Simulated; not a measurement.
All-electron atom: Kr II in [Ar] 3d10 4s2 4p4.75 5s0.25 (fractional occupations, a model configuration). Method: scalar-relativistic Kohn-Sham, LDA (Slater exchange, Perdew-Wang correlation), spin-unpolarised, spherical densities, point nucleus; computed with a radial shooting solver on a logarithmic mesh with Libxc functionals.

Normalised radial functions P(r) = r R(r), r in bohr:

| r | 3s | 5p |
|---|---|---|
| 0.001895 | 0.1078 | 0.0002 |
| 0.002548 | 0.1400 | 0.0004 |
| 0.003453 | 0.1814 | 0.0007 |
| 0.004642 | 0.2306 | 0.0012 |
| 0.006291 | 0.2900 | 0.0021 |
| 0.008527 | 0.3557 | 0.0036 |
| 0.01146 | 0.4195 | 0.0060 |
| 0.01554 | 0.4719 | 0.0102 |
| 0.02106 | 0.4893 | 0.0166 |
| 0.02831 | 0.4432 | 0.0260 |
| 0.03837 | 0.2970 | 0.0393 |
| 0.05158 | 0.0375 | 0.0550 |
| 0.06991 | -0.3272 | 0.0705 |
| 0.09474 | -0.6865 | 0.0775 |
| 0.1274 | -0.8411 | 0.0651 |
| 0.1726 | -0.5883 | 0.0231 |
| 0.234 | 0.1249 | -0.0443 |
| 0.3146 | 0.9799 | -0.1065 |
| 0.4263 | 1.5099 | -0.1201 |
| 0.5732 | 1.4003 | -0.0543 |
| 0.7768 | 0.8571 | 0.0757 |
| 1.053 | 0.3375 | 0.1970 |
| 1.415 | 0.0826 | 0.2220 |
| 1.918 | 0.0102 | 0.1052 |
| 2.579 | 0.0006 | -0.1169 |
| 3.495 | 0.0000 | -0.3531 |
| 4.737 | 0.0000 | -0.4736 |
| 6.369 | 0.0000 | -0.4151 |
| 8.632 | 0.0000 | -0.2334 |
| 11.7 | 0.0000 | -0.0773 |
| 15.73 | 0.0000 | -0.0141 |

3s: eigenvalue -276.59 eV, 2 radial nodes at r = 0.0534, 0.224 bohr, <r> = 0.531 bohr, 90 % of the charge inside 0.791 bohr. 5p (empty): eigenvalue -4.212 eV, 3 radial nodes at r = 0.193, 0.658, 2.23 bohr, <r> = 5.64 bohr, 90 % of the charge inside 8.26 bohr.

The run behind this took 0.11 s of wall time on one thread (processor not recorded).
